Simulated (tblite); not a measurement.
C5H17N3Si.
Numbering: `[CH3:1][CH2:2][C@@H:3]([CH2:4][NH2:5])[Si@H:6]([NH2:7])[NH:8][CH3:9]` (hydrogens: H10, H11, H12 on C1; H13, H14 on C2; H15 on C3; H16, H17 on C4; H18, H19 on N5; H20 on Si6; H21, H22 on N7; H23 on N8; H24, H25, H26 on C9)

Geometry (GFN2-xTB, Å), atoms numbered from 1 in this order:
```
atom  x, y, z in Å
C1    -1.8808   -1.5990    0.8501
C2    -1.7034   -0.9107   -0.4972
C3    -0.8430    0.3533   -0.4543
C4    -1.5595    1.4905    0.2668
N5    -0.7967    2.7229    0.1235
Si6    0.9005    0.1462    0.3002
N7     2.0153    1.4404    0.0386
N8     1.6152   -1.2033   -0.4973
C9     2.9640   -1.6148   -0.1936
H10   -0.9205   -1.9143    1.2494
H11   -2.5145   -2.4777    0.7412
H12   -2.3488   -0.9312    1.5682
H13   -2.6925   -0.6562   -0.8942
H14   -1.2492   -1.6160   -1.1973
H15   -0.7222    0.6794   -1.4949
H16   -1.6222    1.2790    1.3367
H17   -2.5926    1.5872   -0.1175
H18   -1.2653    3.4845    0.6032
H19   -0.7374    2.9718   -0.8593
H20    0.8133    0.0707    1.7689
H21    1.6840    2.3506    0.3187
H22    2.4390    1.5053   -0.8744
H23    1.0276   -1.9989   -0.6932
H24    3.5538   -0.7252    0.0047
H25    3.0180   -2.2628    0.6882
H26    3.3969   -2.1491   -1.0420
```

Computed values, GFN2-xTB/tblite, gas phase, harmonic and unscaled. The method is semi-empirical: single wavenumbers can be off by several per cent or more. Modes of hydrogen on silicon can be 10 to 20 % off. One conformer, not necessarily the lowest.

Harmonic wavenumbers (cm⁻¹): 36.8, 77.1, 95.9, 103.9, 116.4, 157.9, 167.8, 183.6, 202.6, 217.4, 232.4, 256.2, 286.3, 312.6, 340.5, 403.0, 525.8, 541.7, 612.6, 657.3, 683.7, 737.5, 783.2, 813.7, 856.6, 900.7, 913.5, 939.8, 981.8, 1027.4, 1055.2, 1066.2, 1078.8, 1112.8, 1112.9, 1152.0, 1157.5, 1182.6, 1244.4, 1265.5, 1294.9, 1324.3, 1356.9, 1364.7, 1375.2, 1413.7, 1417.6, 1493.7, 1500.4, 1503.6, 1504.4, 1507.2, 1510.5, 1513.0, 1566.1, 2164.7, 2779.2, 2902.0, 2904.6, 2924.3, 2964.1, 2966.4, 2970.0, 3020.2, 3041.5, 3047.4, 3055.4, 3376.5, 3407.3, 3453.7, 3456.6, 3494.2.

A = 1565, B = 1040, C = 688.9 MHz; mass 147.119 u (most abundant isotopes); point group C1, symmetry number 1.

Q: Zero-point energy?

A: Half the sum of the wavenumbers: 49584 cm⁻¹ = 141.77 kcal/mol.

Q: Give the ideal-gas entropy at 350 K and 1 bar in the rigid-rotor, harmonic-oscillator model (classical rotation).

A: Translation 41.69, rotation 30.52, vibration 51.30: S = 123.5 cal/(mol K).

Q: And Cp and H(350 K) − H(0)?

A: Cp = 57.44 cal/(mol K), of which vibrations give 49.49 (their classical limit is 72 R = 143.1); H(350 K) − H(0) = 12.02 kcal/mol without the zero-point energy, 9.24 from vibrations.

Q: What must be added to the electronic energy to get the Gibbs energy at 350 K and 1 bar?

A: ZPE + [H(350 K) − H(0)] − T·S = 141.77 + 12.02 − 43.23 = 110.56 kcal/mol.

Q: Blend soft modes into free rotors: weight 1/[1 + (100 cm⁻¹/ν̃)⁴] for the oscillator and the rest for a rotor with moment μB/(μ + B), μ = h/(8π²ν), B = 10⁻⁴⁴ kg m². What vibrational entropy results?

A: 47.80 cal/(mol K) in place of 51.30, which changes −T·S at 350 K by +1.23 kcal/mol.

Q: Which modes carry the vibrational entropy at 350 K?

A: 36.8 cm⁻¹: 5.74; 77.1 cm⁻¹: 4.28; 95.9 cm⁻¹: 3.85; 103.9 cm⁻¹: 3.69; 116.4 cm⁻¹: 3.47; 157.9 cm⁻¹: 2.88 cal/(mol K); the other 66 give 27.39 together.

Hindered rotation and anharmonicity are outside this model. Other conformers, if any are populated, would add a mixing term that is left out. The structure is chiral; the term R ln 2 for an equal mix with its mirror image is left out.

The GFN2-xTB harmonic vibrations run behind this (26 atoms in its input) needed 2.5 s (wall time) on one thread of Arm Neoverse N1. The host was shared with other jobs.
